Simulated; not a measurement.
The numbers below are computed, except where a source is named.
All-electron atom: the curium ion Cm55+ in [Kr] 4d5. Code: a radial shooting solver on a logarithmic mesh with Libxc functionals. Model: non-relativistic Kohn-Sham, exchange-only PBE, spin-polarised, spherical densities, point nucleus; open shells are filled with parallel spins first (spin-orbit coupling, left out, can overturn this in heavy ions); relativity is left out, which matters for an element this heavy.

Unscreened Slater integrals over Kohn-Sham orbitals (cm^-1). They are taken over the spin-up orbitals.

\begin{tabular}{lr}
integral & value \\ \hline
F0(4d,4d) & 666630 \\
F2(4d,4d) & 340200 \\
F4(4d,4d) & 232440 \\
F0(4d,4p) & 649820 \\
F2(4d,4p) & 331350 \\
G1(4d,4p) & 396610 \\
G3(4d,4p) & 258290 \\
F0(4d,4s) & 643780 \\
G2(4d,4s) & 299750 \\
F0(4d,3d) & 848870 \\
F2(4d,3d) & 259380 \\
F4(4d,3d) & 131680 \\
G0(4d,3d) & 79904 \\
G2(4d,3d) & 104140 \\
G4(4d,3d) & 82996 \\
F0(4p,4p) & 636870 \\
F2(4p,4p) & 331890 \\
F0(4p,4s) & 631340 \\
G1(4p,4s) & 422650 \\
F0(4p,3d) & 809370 \\
F2(4p,3d) & 231010 \\
G1(4p,3d) & 74169 \\
G3(4p,3d) & 75075 \\
F0(4s,4s) & 626470 \\
F0(4s,3d) & 794160 \\
G2(4s,3d) & 69609 \\
F0(3d,3d) & 1509500 \\
F2(3d,3d) & 780150 \\
F4(3d,3d) & 504570 \\
\end{tabular}

Derived for the open shells (J is the average intra-shell exchange parameter used in DFT+U). 4d: Racah B = F2/49 - 5 F4/441 = 4308 cm^-1, C = 35 F4/441 = 18450 cm^-1, C/B = 4.28, F4/F2 = 0.683, J = (F2 + F4)/14 = 40900 cm^-1.

Cost: the calculation behind this took 0.2 s of wall time on one thread (processor not recorded).
